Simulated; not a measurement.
Species: As I. Configuration: [Ar] 3d10 4s2 4p3. Method: Dirac Kohn-Sham, PW91, spin-unpolarised, spherical densities, point nucleus; open shells fill j = l - 1/2 first; computed with a radial shooting solver on a logarithmic mesh with Libxc functionals.

Normalised radial functions P(r) = r R(r) (large component), r in bohr:

```
   r/bohr * 3p1/2 (the largest magnitude, 1.36, reaches the edge; | marks zero)
 0.003019                             *
 0.003995                             *
 0.005244                             *
 0.006883                             *
 0.009107                             |*
  0.01195                             |*
  0.01582                             | *
  0.02076                             |  *
  0.02747                             |   *
  0.03606                             |     *
  0.04771                             |        *
  0.06262                             |          *
  0.08219                             |             *
   0.1088                             |              *
   0.1427                             |           *
   0.1889                             |     *
   0.2479                        *    |
    0.328            *                |
   0.4306   *                         |
   0.5697  *                          |
   0.7478        *                    |
   0.9815                *            |
    1.299                       *     |
    1.705                           * |
    2.255                             *
     2.96                             *
    3.917                             *
    5.141                             *
    6.803                             *
    8.929                             *
```

3p1/2: eigenvalue -136.95 eV, 1 radial node at r = 0.220 bohr, <r> = 0.610 bohr, 90 % of the charge inside 0.936 bohr.

The calculation behind this took 0.11 s (wall time) on one thread (processor not recorded).
